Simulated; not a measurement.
`[GeH3][Se][GeH3]` + `N=C=S` → `S=C=[N][GeH3]` + `[GeH3][SeH]`  (ligand exchange at a Ge–Se bond)

Calculated with an electronic-structure code (gas phase, PBE0-D4/def2-TZVP geometries, no zero-point term in ΔE). CCSD(T)/CBS is the MP2 limit (def2-TZVPP, def2-QZVPP) plus CCSD(T) − MP2 in def2-TZVPP, frozen cores. This one scheme is used for every species. DFT in def2-TZVPP. For Ge, Se outer-core shells are correlated without core-valence functions, which leaves a few kJ/mol of doubt a bond. Scalar relativity is left out up to krypton. One conformer a species, not always the lowest.

```csv
level,ΔE (kJ/mol)
r2SCAN0-D4,16.5
PBE0,17.7
```

(1) What does CCSD(T)/CBS give? (Estimate.)

Largest T1 diagnostic among the species: 0.019.

## Answers

(1) Computed: +13.5 kJ/mol. The listed levels differ from it by 3.0, 4.2 kJ/mol.

Leaving LDA and LC-ωPBE aside and taking each functional with its dispersion term where it has one, the values, not all of them listed here, spread over 18.6 kJ/mol, from CAM-B3LYP-D4 to PBE-D4. From BLYP to BHLYP (50 % exact exchange), in def2-TZVPP and without D4, ΔE moves by −9.7 kJ/mol.

CCSD(T)/CBS has its own doubt, a few kJ/mol and more with outer-core shells, so smaller differences from it don't rank the levels.

Wall-clock times of runs on species here (4 to 9 atoms): PBE-D4/def2-TZVPP single point (4 runs), 1.2 to 2.8 s each; PBE0-D4/def2-TZVP vibrational analysis (4 runs), 20 s to 2.4 min each. They ran on 2 to 4 threads of various AMD EPYC and Arm Neoverse processors. The hosts were shared, so the times are rough. The program was a development build.
